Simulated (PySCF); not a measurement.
BClH4OSi, SMILES OB([SiH3])Cl. Heavy atoms are numbered as in [B:1]([Cl:2])([OH:3])[SiH3:5]. Hydrogens are named by the atom that carries them.

Geometry optimised at B3LYP-D3(BJ)/def2-SVP. One conformer was computed; it need not be the lowest.

All values below come from B3LYP/def2-TZVP run with PySCF.

Atomic charges (e), one atom of each kind:

| atom | Löwdin | IAO | meta-Löwdin |
|---|---|---|---|
| B1 | -1.16 | 0.13 | 0.14 |
| Cl2 | 0.51 | -0.12 | -0.13 |
| O3 (OH) | 0.21 | -0.50 | -0.46 |
| H on O3 | 0.21 | 0.37 | 0.36 |
| Si5 (SiH3) | 0.31 | 0.46 | 0.35 |
| H on Si5 | -0.03 | -0.12 | -0.09 |

Computed Mayer and Wiberg (Löwdin basis) orders of the bonds:
```tsv
bond	Mayer	Wiberg
B1–Cl2	1.20	2.08
B1–O3	1.42	2.11
B1–Si5	0.91	1.15
```
